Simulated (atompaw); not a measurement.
LDA (PW92) PAW (atompaw) dataset for francium (Fr), scalar-relativistic all-electron reference.

Fr (Z = 87), PAW, made with atompaw 4.2.0.5 (LDA (PW92), scalar-relativistic). Core [Xe] 4f14 5d10 6s2, reference 6p6 6d0 7s1 7p0. Waves: 7s (bound): rc 3.00 bohr; 7s channel at 0.35 Ry: rc 3.00 bohr; 6p (bound): rc 2.55 bohr; 7p (bound, empty): rc 3.00 bohr; 6d (bound, empty): rc 3.00 bohr; 6d channel at 3.15 Ry: rc 3.00 bohr. Local part: vpsmatchnc scheme with l = 3 at 0 Ry, radius 2.30 bohr. Core correction: smooth core density matched at 2.40 bohr. Augmentation charge: sinc compensation charge, radius 2.50 bohr; PAW radius 3.00 bohr; waves and projectors: custom polynom2 7 10 vanderbiltortho.

Poles of the logarithmic derivatives, all-electron (AE) and pseudo (PS). s: poles at -1.9, 3.9 (AE) and -2.0, 3.0 (PS) Ry. p: poles at -0.3 (AE) and -2.8, -0.3, 2.6 (PS) Ry. d: poles at 1.9 (AE) and 1.7, 2.1 (PS) Ry. Test radius 3.00 bohr.

- Cutoffs needed: 35 Ry and 55 Ry (the cutoffs (Ry, on a coarse ladder) from which the occupation-weighted sum of valence levels, in a spherical-Bessel basis at the reference potential, stays within 10 and 1 mRy of its value at 400 Ry)
- Ghost test: ghost states, extra bound levels that the all-electron valence spectrum of the same l lacks: s at -122.3 eV, p at -39.6 eV, s at -30.9 eV; a true bound ghost makes a file unfit for plane-wave use (spherical-Bessel basis up to 400 Ry, 20 bohr box)
- Lowest eigenvalue of the overlap operator: 0.15 (p channel)
- Overlap eigenvalues printed by atompaw (projector basis): 0.616, 2.11, 8.49, 186, 2.21e+04, 3.45e+05
- Share of each valence orbital outside the PAW sphere: 7s 93 %, 6p 16 %, 7p 98 %, 6d 89 %

Cost: the atompaw run behind this needed 63 s on one thread (processor not recorded).
